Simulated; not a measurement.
The same redistribution along the group B, Al, Ga, In.

Computed with an electronic-structure code on PBE0-D4/def2-TZVP structures; ΔE is electronic, products minus reactants. CBS: MP2 limit from def2 TZ/QZ plus the TZ coupled-cluster correction, frozen cores. DFT in def2-TZVPP. Elements past krypton have def2 core potentials. For Br, Ga, In outer-core shells are correlated without core-valence functions, which leaves a few kJ/mol of doubt a bond. Scalar relativity is left out up to krypton.

| reaction | ωB97X-V (eV) | LDA (SPW92) (eV) | CCSD(T)/CBS(def2) (eV) |
| --- | --- | --- | --- |
| `FB(Br)Br` + `C[Si](C)(Cl)C#N` → `ClB(Br)Br` + `C[Si](C)(F)C#N` | 0.18 | 0.17 | 0.13 |
| `[F][Al]([Br])[Br]` + `C[Si](C)(Cl)C#N` → `[Cl][Al]([Br])[Br]` + `C[Si](C)(F)C#N` | -0.22 | -0.20 | -0.21 |
| `[F][Ga]([Br])[Br]` + `C[Si](C)(Cl)C#N` → `[Cl][Ga]([Br])[Br]` + `C[Si](C)(F)C#N` | -0.75 | -0.75 | -0.80 |
| `[F][In]([Br])[Br]` + `C[Si](C)(Cl)C#N` → `[Cl][In]([Br])[Br]` + `C[Si](C)(F)C#N` | -1.01 | -1.01 | -1.04 |

Largest T1 diagnostic: 0.012, for `[F][In]([Br])[Br]`.

Wall times of runs on species here: PBE0-D4/def2-TZVP vibrational analysis (10 runs), 14 s to 5 min each. They ran on 2 to 4 threads of various AMD EPYC, Arm Neoverse and Intel Xeon processors (where recorded), plus one NVIDIA H100 GPU for one of the runs. Some shared hosts and GPUs; development build.
